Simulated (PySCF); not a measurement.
Isomers of C6H6FN, one conformer each; single-point electronic energies without zero-point terms and without any empirical dispersion term.

Level: wB97X-D/pcSseg-2 in PySCF, non-relativistic, each on one gas-phase PBE0-D3(BJ)/def2-TZVP geometry that isn't relaxed in the solvent. The solvent is an IEF-PCM continuum (cavity from Bondi-type radii × 1.2). Only the electrostatic response of the medium enters.

```
         isomer  relative energy, gas (kcal/mol)  dipole (D)
 `Nc1cccc(F)c1`                              0.0        2.72
`NC1=CC=CC=C1F`                              1.1        1.66
 `Nc1ccc(F)cc1`                              1.9        2.94
```

How do the relative energies look in chloroform (ε = 4.711)?

```
         isomer  relative energy, solvent (kcal/mol)  E(solvent) − E(gas) (kcal/mol)  dipole in solvent (D)
 `Nc1cccc(F)c1`                                  0.0                            -4.7                   3.34
`NC1=CC=CC=C1F`                                  1.8                            -4.1                   2.02
 `Nc1ccc(F)cc1`                                  1.8                            -4.8                   3.58
```

The order is unchanged, ties at the printed digit aside. The gains span 0.7 kcal/mol, the gas-phase energies 1.9 kcal/mol.

Timing: 6 timed runs behind this (wB97X-D/pcSseg-2 NMR shielding; inputs of 14 atoms) took 60 to 94 s of wall time each (median 69 s), on one thread of various Arm Neoverse and Intel Xeon processors. The hosts were shared with other jobs, which can slow a run.
